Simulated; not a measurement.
The numbers below are computed, except where a source is named.
Species: Bh+. Configuration: [Rn] 5f14 6d4 7s2.

Code: a radial shooting solver on a logarithmic mesh with Libxc functionals. Model: scalar-relativistic Kohn-Sham, PBE, spin-polarised, spherical densities, finite nucleus; open shells are filled with parallel spins first (spin-orbit coupling, left out, can overturn this in heavy ions); Fermi nuclear charge, rms radius 5.97 fm (estimated from 0.836 A^(1/3) + 0.57 fm).

Energy parts (hartree):
total: -41479.5772
kinetic: 52902.6222
electron-nucleus: -108723.8251
Hartree: 14966.5934
exchange-correlation: -624.9677

Orbitals (lengths in bohr, moments of r in powers of bohr; <r^-3> diverges for s and p1/2; r(90%) holds 90 % of the orbital's charge):
| orbital | occ. | eigenvalue (hartree) | r(90%) | <r^2> | <r^-3> |
|---|---|---|---|---|---|
| 1s up | 1 | -6242.732 | 0.0202 | 0.0001649 | - |
| 1s down | 1 | -6242.733 | 0.0202 | 0.0001649 | - |
| 2s up | 1 | -1243.090 | 0.0707 | 0.002412 | - |
| 2s down | 1 | -1243.087 | 0.0707 | 0.002412 | - |
| 2p up | 3 | -963.5743 | 0.0725 | 0.002397 | 93240 |
| 2p down | 3 | -963.5711 | 0.0725 | 0.002397 | 93240 |
| 3s up | 1 | -328.8802 | 0.172 | 0.01559 | - |
| 3s down | 1 | -328.8791 | 0.172 | 0.01559 | - |
| 3p up | 3 | -253.7385 | 0.187 | 0.01808 | 24050 |
| 3p down | 3 | -253.7374 | 0.187 | 0.01808 | 24050 |
| 3d up | 5 | -203.5090 | 0.177 | 0.01533 | 2257 |
| 3d down | 5 | -203.5067 | 0.177 | 0.01533 | 2257 |
| 4s up | 1 | -91.49930 | 0.356 | 0.06995 | - |
| 4s down | 1 | -91.49651 | 0.356 | 0.06995 | - |
| 4p up | 3 | -67.12932 | 0.397 | 0.08629 | 6832 |
| 4p down | 3 | -67.12683 | 0.397 | 0.08629 | 6832 |
| 4d up | 5 | -47.98989 | 0.419 | 0.09306 | 600.5 |
| 4d down | 5 | -47.98687 | 0.419 | 0.09306 | 600.5 |
| 4f up | 7 | -29.54058 | 0.415 | 0.08546 | 140.4 |
| 4f down | 7 | -29.53774 | 0.415 | 0.08546 | 140.4 |
| 5s up | 1 | -22.68508 | 0.698 | 0.2757 | - |
| 5s down | 1 | -22.67812 | 0.699 | 0.2757 | - |
| 5p up | 3 | -14.69932 | 0.807 | 0.3641 | 1872 |
| 5p down | 3 | -14.69346 | 0.807 | 0.3641 | 1871 |
| 5d up | 5 | -7.90446 | 0.938 | 0.4777 | 142.0 |
| 5d down | 5 | -7.89881 | 0.937 | 0.4772 | 142.0 |
| 5f up | 7 | -1.68362 | 1.28 | 0.8184 | 21.44 |
| 5f down | 7 | -1.66748 | 1.27 | 0.8047 | 21.65 |
| 6s up | 1 | -3.94320 | 1.49 | 1.240 | - |
| 6s down | 1 | -3.90964 | 1.48 | 1.226 | - |
| 6p up | 3 | -1.97833 | 1.91 | 1.989 | 319.5 |
| 6p down | 3 | -1.91217 | 1.89 | 1.956 | 329.2 |
| 6d up | 4 | -0.51145 | 3.08 | 4.779 | 11.90 |
| 6d down | 0 | -0.42419 | 3.21 | 5.087 | 11.74 |
| 7s up | 1 | -0.57693 | 3.83 | 7.902 | - |
| 7s down | 1 | -0.50489 | 4.00 | 8.523 | - |

The highest occupied level is 7s down at -13.739 eV. The spin density at the nucleus is -10.1 e/bohr^3 (1s -0.1, 2s -6.5, 3s 2.4, 4s 3.9, 5s 1.1, 6s -118.7, 7s 107.7). The electron density at the nucleus is 2.567e+07 e/bohr^3 (large components only). For comparison, the ionisation energy in NIST's Atomic Spectra Database is 17.5 eV (semi-empirical). In exact Kohn-Sham theory the highest level is minus the ionisation energy, but local and semilocal functionals leave it too shallow, through self-interaction and a potential that decays too fast; potentials with the right tail come closer. Spin moment in Bohr magnetons: 4.

Cost: the run behind this took 0.38 s of wall time on one thread (processor not recorded).
